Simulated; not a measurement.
All-electron atom: Ra19+ in [Kr] 4d10 4f14 5s2 5p5.75 5d1 6d0.25 (fractional occupations, a model configuration). Calculated with a radial shooting solver on a logarithmic mesh with Libxc functionals: scalar-relativistic Kohn-Sham, r2SCAN, spin-unpolarised, spherical densities, finite nucleus; meta-GGA in the generalised Kohn-Sham scheme; Fermi nuclear charge, rms radius 5.7211 fm.

Local quantities along the radius. ELF = 1/(1 + alpha^2) is the electron localisation function; alpha = (tau - tau_W)/tau_unif compares the Pauli kinetic energy density with that of the uniform gas; s = |grad rho|/(2 (3 pi^2)^(1/3) rho^(4/3)) is the reduced gradient. tau is taken from the large components.

| r (bohr) | ELF | alpha | s |
|---|---|---|---|
| 0.001547 | 0.999 | 0.02649 | 0.7650 |
| 0.002064 | 0.999 | 0.03181 | 0.6971 |
| 0.002753 | 0.998 | 0.04032 | 0.6542 |
| 0.003642 | 0.997 | 0.05421 | 0.6345 |
| 0.004858 | 0.994 | 0.07998 | 0.6359 |
| 0.006479 | 0.983 | 0.1311 | 0.6590 |
| 0.008642 | 0.945 | 0.2421 | 0.7002 |
| 0.01143 | 0.809 | 0.4855 | 0.7377 |
| 0.01525 | 0.511 | 0.9773 | 0.7053 |
| 0.02034 | 0.336 | 1.406 | 0.5131 |
| 0.02713 | 0.454 | 1.097 | 0.3085 |
| 0.0359 | 0.686 | 0.6767 | 0.2988 |
| 0.04788 | 0.731 | 0.6070 | 0.4093 |
| 0.06386 | 0.494 | 1.012 | 0.4771 |
| 0.08517 | 0.358 | 1.340 | 0.2850 |
| 0.1127 | 0.621 | 0.7810 | 0.2181 |
| 0.1503 | 0.680 | 0.6861 | 0.3980 |
| 0.2005 | 0.329 | 1.428 | 0.4179 |
| 0.2674 | 0.500 | 1.001 | 0.1545 |
| 0.3538 | 0.716 | 0.6299 | 0.3255 |
| 0.4718 | 0.501 | 0.9988 | 0.5706 |
| 0.6293 | 0.375 | 1.290 | 0.5401 |
| 0.8394 | 0.659 | 0.7188 | 0.7835 |
| 1.111 | 0.348 | 1.369 | 1.797 |
| 1.481 | 0.006 | 12.93 | 3.094 |
| 1.976 | 0.004 | 16.20 | 4.486 |
| 2.635 | 0.000 | 57.03 | 16.40 |
| 3.486 | 0.000 | 843.5 | 98.53 |

On this mesh the ELF has minima near r = 0.020, 0.085, 0.23, 0.54 bohr, which separate the shells, and maxima near 0.041 (0.74), 0.13 (0.71), 0.35 (0.72), 0.84 (0.66).

Timing: the calculation behind this took 0.13 s of wall time on one thread of Arm Neoverse V2. The host was shared with other jobs, which can slow a run.
